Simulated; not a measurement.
Species: Zn V. Configuration: [Ar] 3d8. Calculated with a radial shooting solver on a logarithmic mesh with Libxc functionals: Dirac Kohn-Sham, SOGGA, spin-unpolarised, spherical densities, finite nucleus; open shells fill j = l - 1/2 first; Fermi nuclear charge, rms radius 3.9283 fm.

X-ray form factor f0, the Fourier transform of the density (f0(0) = 26):

| sin(theta)/lambda (1/angstrom) | f0 (electrons) |
|---|---|
| 0.05 | 25.801 |
| 0.1 | 25.222 |
| 0.15 | 24.309 |
| 0.2 | 23.131 |
| 0.25 | 21.766 |
| 0.3 | 20.296 |
| 0.4 | 17.309 |
| 0.5 | 14.579 |
| 0.6 | 12.302 |
| 0.8 | 9.171 |
| 1 | 7.450 |
| 1.25 | 6.276 |
| 1.5 | 5.472 |
| 2 | 4.065 |

Run time: the run behind this took 0.1 s of wall time on one thread (processor not recorded).
